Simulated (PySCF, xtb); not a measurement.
B(F)2(OH)(HOMe) (CH₅BF₂O₂), SMILES OC.FB(F)O (of its parts, which are bonded in the computed structure), neutral, multiplicity 1. One conformer was computed; it need not be the lowest.

Harmonic wavenumbers (cm⁻¹) from GFN2-xTB in xtb at its own minimum, in rising order: 58, 126, 152, 199, 226, 272, 393, 417, 447, 531, 626, 808, 927, 1032, 1061, 1135, 1206, 1277, 1324, 1403, 1459, 1472, 2979, 2991, 3046, 3498, 3662.

**Question.** What does PBE0-D3(BJ)/def2-SVP (PySCF 2.14.0) give at its own minimum? (Estimate from the structure and the level; the computed values follow.)

**Answer.** 74, 159, 168, 234, 276, 332, 417, 454, 475, 610, 635, 850, 994, 1077, 1103, 1182, 1330, 1369, 1403, 1457, 1474, 1486, 3068, 3172, 3207, 3853, 3944. Paired by order, the mean absolute difference is 77 cm⁻¹ and the zero-point energies are 46.8 and 49.7 kcal/mol.
